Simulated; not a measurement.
`CCBNC` + `F[Si](F)(F)[AlH2]` → `CC[BH][AlH2]` + `CN[Si](F)(F)F`  (redistribution)

Calculated with an electronic-structure code (gas phase, PBE0-D4/def2-TZVP geometries, no zero-point term in ΔE). CBS: MP2 limit from def2 TZ/QZ plus the TZ coupled-cluster correction, frozen cores. One conformer a species, not always the lowest.

```json
{"level": "CCSD/def2-TZVPP", "ΔE (kJ/mol)": "96.7"}
{"level": "MP2/def2-QZVPP", "ΔE (kJ/mol)": "102.1"}
```

(1) What does CCSD(T)/CBS give? (Estimate.)

Largest T1 diagnostic among the species: 0.012.

Results:

(1) The calculation gave: +100.7 kJ/mol. The listed levels differ from it by -4.0, 1.4 kJ/mol.

In def2-TZVPP, CCSD(T) changes the Hartree–Fock value by +17.6 kJ/mol (the triples alone add +3.8 kJ/mol) and MP2 changes it by +19.2 kJ/mol. From PBE to PBE0 (25 % exact exchange), in def2-TZVPP and without D4, ΔE moves by −9.8 kJ/mol.

CCSD(T)/CBS has its own doubt, a few kJ/mol and more with outer-core shells, so smaller differences from it don't rank the levels.

Wall times of runs on species here (7 to 15 atoms): PBE0-D4/def2-TZVPP single point (4 runs), 3.1 to 4.1 s each; CCSD(T)/def2-TZVPP single point (4 runs), 1.8 to 14 min each. They ran on 2 to 4 threads of Arm Neoverse V1 (where recorded). Some hosts were shared, and the program was a development build.
